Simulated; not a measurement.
Problem. Name a neutral molecule of C, F, N, Zr and H with HOMO energy (PBE0/def2-TZVPP) between -6.70 and -6.40 eV and LUMO energy (ωB97M-V/def2-TZVPP) between 0.75 and 1.05 eV (PBE0-D4/def2-TZVP geometry).

Solution. `C[N](C)[Zr]([CH3])([CH3])[F]` (-6.68 eV, 0.93 eV); `C[N](C)[Zr]([F])([F])[NH]C(C)(C)C` (-6.50 eV, 0.96 eV). Other molecules can fit too; these were computed, each in one conformer that needn't be the lowest.

Wall-clock times of runs on species here: PBE0-D4/def2-TZVP relaxation (2 runs), 51 to 84 s each. They ran on one NVIDIA H100 GPU, with 2 to 11 threads of AMD EPYC 7R13 (where recorded). Some shared hosts and GPUs; development build.
